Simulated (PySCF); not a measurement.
**Levels of Cm⁶⁵⁺ from EOM-EA-GCCSD**

Reference: closed-shell Cm⁶⁶⁺, [Ar] 3d10 4s2; one electron is added. Calculated with PySCF 2.14, two-component X2C-1e with screened spin-orbit coupling, an even-tempered Gaussian basis (17 s from 5.5 bohr⁻², ratio 2.6; 15 p from 7.1 bohr⁻², ratio 2.6; 10 d from 7.1 bohr⁻², ratio 2.6; 6 f from 7.3 bohr⁻², ratio 2.8); frozen [Ar]; the 84 highest virtual spinors dropped; of the others 68 kept and the rest restored at second order. No Breit or QED terms. Binding energies in eV.

```csv
level,Koopmans
4p1/2,4883.7
4p3/2,4482.9
```

Problem. How does correlation move these levels?

Solution. 4p1/2: second order 4885.2, EOM-CCSD 4884.8; 4p3/2: second order 4485.0, EOM-CCSD 4485.0.

For comparison, the ionisation energy of Cm⁶⁵⁺ is 4880 ± 30 eV (theoretical estimate listed by NIST; NIST Atomic Spectra Database, ionization energies).

Run time: the PySCF run behind this needed 12 s on one thread of Arm Neoverse V2. The host was shared with other jobs, which can slow a run. Work shared with other runs, such as the integrals, isn't counted.
